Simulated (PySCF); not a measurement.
The aim was a calculation of ClLi, charge +1, doublet, at a GFN2-xTB geometry (such geometries of metal compounds can be far from the true shape) (a state made from the parent by changing its charge; the spin is typed, not shown lowest) with PBE0/aug-cc-pVDZ, TDA (PySCF).

The PySCF input:
```python
from pyscf import gto, scf, dft, tdscf

mol = gto.Mole()
mol.atom = '''
    Li   -0.000000   -0.000000   -1.950784
    Cl    0.000000    0.000000    0.344256
'''
mol.basis = 'aug-cc-pvdz'
mol.charge = 1
mol.spin = 1
mol.verbose = 4
mol.build()

mf = dft.UKS(mol)
mf.xc = 'pbe0'
mf.kernel()
td = mf.TDDFT_TDA()
td.nstates = 5
td.kernel()
td.analyze()
```

What the program printed (banner, timings and long lists left out):

```
level_shift factor = 0
DIIS = <class 'pyscf.scf.diis.CDIIS'>
diis_start_cycle = 1
diis_space = 8
diis_damp = 0
SCF conv_tol = 1e-09
SCF conv_tol_grad = None
SCF max_cycles = 50
direct_scf = True
direct_scf_tol = 1e-13
number electrons alpha = 10  beta = 9
XC library pyscf.dft.libxc version 7.1.2
    S. Lehtola, C. Steigemann, M. J. T. Oliveira, and M. A. L. Marques,  SoftwareX 7, 1–5 (2018)
XC functionals = pbe0
    C. Adamo and V. Barone,  J. Chem. Phys. 110, 6158 (1999)
    M. Ernzerhof and G. E. Scuseria,  J. Chem. Phys. 110, 5029 (1999)
radial grids:
    Treutler-Ahlrichs [JCP 102, 346 (1995); DOI:10.1063/1.469408] (M4) radial grids

becke partition: Becke, JCP 88, 2547 (1988); DOI:10.1063/1.454033
pruning grids: <function nwchem_prune>
grids dens level: 3
symmetrized grids: False
atomic radii adjust function: <function treutler_atomic_radii_adjust>
small_rho_cutoff = 0
Set gradient conv threshold to 3.16228e-05
tot grids = 32608
init E= -467.468448514742

cycle= 1 E= -467.265875338902  delta_E= 0.203  |g|= 0.0807  |ddm|= 0.774
cycle= 2 E= -467.271420576514  delta_E= -0.00555  |g|= 0.0344  |ddm|= 0.124
cycle= 3 E= -467.272064178061  delta_E= -0.000644  |g|= 0.00777  |ddm|= 0.0444
cycle= 4 E= -467.272102263972  delta_E= -3.81e-05  |g|= 0.000629  |ddm|= 0.00831
cycle= 5 E= -467.272102545551  delta_E= -2.82e-07  |g|= 0.000321  |ddm|= 0.001
cycle= 6 E= -467.272102611496  delta_E= -6.59e-08  |g|= 3.07e-05  |ddm|= 0.0003
cycle= 7 E= -467.272102612634  delta_E= -1.14e-09  |g|= 3.45e-06  |ddm|= 6.04e-05
cycle= 8 E= -467.272102612654  delta_E= -1.98e-11  |g|= 3.95e-07  |ddm|= 8.52e-06
Extra cycle  E= -467.272102612654  delta_E= -3.98e-13  |g|= 2.89e-07  |ddm|= 1.58e-06
converged SCF energy = -467.272102612654  <S^2> = 0.75292005  2S+1 = 2.0029179
Traceback (most recent call last):
  File "input.py", line 17, in <module>
  File "site-packages/pyscf/scf/hf.py", line 1813, in __getattr__
AttributeError: 'UKS' object has no attribute 'TDDFT_TDA'
```

Task: What went wrong, and how is it mended?

Result: The class name is misspelt. The run stops with an error: `AttributeError: 'UKS' object has no attribute 'TDDFT_TDA'`. Mend: TDA.
```diff
 mf.kernel()
-td = mf.TDDFT_TDA()
+td = mf.TDA()
 td.nstates = 5
```
The mended run converges to -467.27210 Eh.
